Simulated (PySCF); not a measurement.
AlF$_{2}$, doublet, geometry from GFN2-xTB (such geometries of metal compounds can be far from the true shape); CASSCF(3,5)/6-31G (PySCF).

This input is right and runs as meant.

The PySCF input:
```python
from pyscf import gto, scf, mcscf
import numpy

mol = gto.M(
    atom='''
Al   -0.004514    0.349223    0.001953
F     1.554844   -0.232160   -0.001251
F    -1.548323   -0.272273   -0.001571
''',
    basis='6-31g',
    charge=0,
    spin=1,
    verbose=3,
)

mf = scf.ROHF(mol)
mf.kernel()
mc = mcscf.CASSCF(mf, 5, 3)
mc.fix_spin_(ss=0.75)
mc.kernel()
occ = numpy.linalg.eigvalsh(mc.fcisolver.make_rdm1(mc.ci, mc.ncas, mc.nelecas))[::-1]
ss = mc.fcisolver.spin_square(mc.ci, mc.ncas, mc.nelecas)[0]
print('natural occupations', occ.round(4), ' <S^2>', round(ss, 4))
```

It converges to -440.83401 Eh.

Edit:
```diff
 mc.fix_spin_(ss=0.75)
+mc.max_cycle_macro = 1
 mc.kernel()
```

Task: What happens when this is run?

Result: max_cycle_macro is too small. The run doesn't converge: `natural occupations [1.9965e+00 9.9960e-01 3.5000e-03 4.0000e-04 0.0000e+00]  <S^2> 0.75`.

Edit:
```diff
 mf.kernel()
-mc = mcscf.CASSCF(mf, 5, 3)
+mc = mcscf.CASSCF(mf, 32, 3)
 mc.fix_spin_(ss=0.75)
```

Task: What does the program do after this edit?

Result: The active space reaches past the basis. The run stops with an error: `AssertionError`.
